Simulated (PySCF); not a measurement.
The multiplicity was assumed; other spin states weren't computed. def2 core potentials replace the inner electrons of Ir.

Delta-SCF ions had no search for a lower state. Excitations are Tamm–Dancoff values on a coarser integration grid. The basis has no diffuse functions, so Rydberg states are missing or too high.

# C5H14IrP3 (charge 0, multiplicity 1)

Method: TPSSh-D3(BJ)/def2-TZVP // r2SCAN-D4/def2-SVP in PySCF.

```yaml
HOMO: -4.62 eV
dipole_moment: 4.18 D
LUMO: -1.75 eV
HOMO–LUMO gap: 2.88 eV
S1 excitation (TDA): 3.00 eV
S1 oscillator strength: 0.089
brightest of the four lowest singlets (TDA): 3.00 eV
T1 excitation (TDA): 1.83 eV
S1–T1 gap (TDA): 1.17 eV
vertical ionisation energy (Delta-SCF): 6.40 eV
charge on the central atom (Mulliken): 0.48 e
total_energy: -36125.84 eV
cost: very roughly 2.8 core-hours
```

Bond lengths (Å): Ir1–C2 2.002, Ir1–C3 2.003, Ir1–P12 2.358, Ir1–P16 2.358, Ir1–P20 2.254, C2–C4 1.392, C2–H7 1.106, C3–C5 1.391, C3–H8 1.106, C4–C6 1.401, C4–H9 1.099, C5–C6 1.402, C5–H10 1.099, C6–H11 1.096, P12–H13 1.427, P12–H14 1.434, P12–H15 1.425, P16–H17 1.434, P16–H18 1.427, P16–H19 1.426, P20–H21 1.423, P20–H22 1.431, P20–H23 1.423. Angles (°): C2–Ir1–C3 87.3, C2–Ir1–P12 87.5, C2–Ir1–P16 161.1, C2–Ir1–P20 100.9, C3–Ir1–P12 161.7, C3–Ir1–P16 87.5, C3–Ir1–P20 100.1, P12–Ir1–P16 91.8, P12–Ir1–P20 98.1, P16–Ir1–P20 98.0, Ir1–C2–C4 129.7, Ir1–C2–H7 117.2, C4–C2–H7 112.8, Ir1–C3–C5 129.7, Ir1–C3–H8 117.1, C5–C3–H8 112.9, C2–C4–C6 124.5, C2–C4–H9 118.3, C6–C4–H9 117.1, C3–C5–C6 124.5, C3–C5–H10 118.3, C6–C5–H10 117.1, C4–C6–C5 123.3, C4–C6–H11 118.4, C5–C6–H11 118.3, Ir1–P12–H13 119.9, Ir1–P12–H14 126.0, Ir1–P12–H15 116.4, H13–P12–H14 94.8, H13–P12–H15 97.2, H14–P12–H15 96.5, Ir1–P16–H17 126.2, Ir1–P16–H18 119.7, Ir1–P16–H19 116.4, H17–P16–H18 94.7, H17–P16–H19 96.5, H18–P16–H19 97.2, Ir1–P20–H21 117.7, Ir1–P20–H22 125.2, Ir1–P20–H23 117.8, H21–P20–H22 96.7, H21–P20–H23 97.1, H22–P20–H23 96.7.
Charge 0, spin multiplicity 1.
